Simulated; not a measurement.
Cost and result up the ladder for SiH2Me(tBu) (C5H14Si) (20 atoms). The state is a singlet with charge 0. Geometry: PBE-D4/def2-SVP.

Cartesian coordinates in Å:
```
C 2.0248 -0.9651 -1.2310
C -0.4942 0.2429 0.2783
C -1.2212 0.2117 1.6359
C -1.4253 -0.2925 -0.8260
C -0.0629 1.6850 -0.0501
Si 1.0645 -0.8765 0.3989
H 1.9635 -0.3364 1.4863
H 0.6330 -2.2660 0.8054
H 1.4014 -1.3989 -2.0391
H 2.9261 -1.6013 -1.1190
H 2.3585 0.0419 -1.5547
H -2.1294 0.8550 1.6065
H -1.5502 -0.8138 1.9051
H -0.5770 0.5864 2.4588
H -1.7471 -1.3362 -0.6264
H -0.9419 -0.2727 -1.8251
H -2.3455 0.3303 -0.8944
H 0.4616 1.7521 -1.0263
H 0.6128 2.1013 0.7262
H -0.9516 2.3528 -0.1092
```

The program on 4 threads of Arm Neoverse V1 on a shared host. Times are rough, and most runs start from the orbitals of an earlier one. CAM-B3LYP-D4/def2-TZVP serves as the yardstick here, not as an exact answer. Differences are given only for rows in sets of like size (and for xTB, whose basis is part of the method), since another set adds its own error. Binding counts from free atoms at the same level (C triplet, Si triplet, H doublet; other spins of the atoms weren't run), without zero-point energy or a counterpoise term.

LC-ωPBE has ω = 0.4 bohr⁻¹. Correlated methods freeze 10 core orbitals. The rows differ in basis, and correlated rows in double-zeta sets carry the largest basis error. Another isomer (singlet) lies 0.90 eV lower at PBE0-D4/def2-TZVP; other spin states weren't run for this one.

Correlated methods converge slowly with the basis, most of all in double-zeta sets.

| level | functions | wall time | binding energy per atom (eV) | difference from CAM-B3LYP-D4/def2-TZVP (eV) |
| --- | --- | --- | --- | --- |
| PBE-D4/def2-SVP | 158 | 1.8 s | 3.99 | – |
| PBE0-D4/def2-SVP | 158 | 2.4 s | 3.97 | – |
| LC-ωPBE/def2-TZVP | 276 | 4.1 s | 3.91 | -0.03 |
| PBE-D4/def2-TZVP (with forces) | 276 | 4.3 s | 3.97 | 0.03 |
| MP2/def2-TZVP | 276 | 5 s | 3.81 | -0.13 |
| CAM-B3LYP-D4/def2-TZVP | 276 | 5.5 s | 3.94 | 0.00 |
| PBE0-D4/def2-TZVP | 276 | 6 s | 3.94 | 0.00 |
| r2SCAN-D4/def2-TZVP | 276 | 6.5 s | 3.93 | -0.01 |
| CCSD(T)/def2-SVP | 158 | 36 s | 3.78 | – |
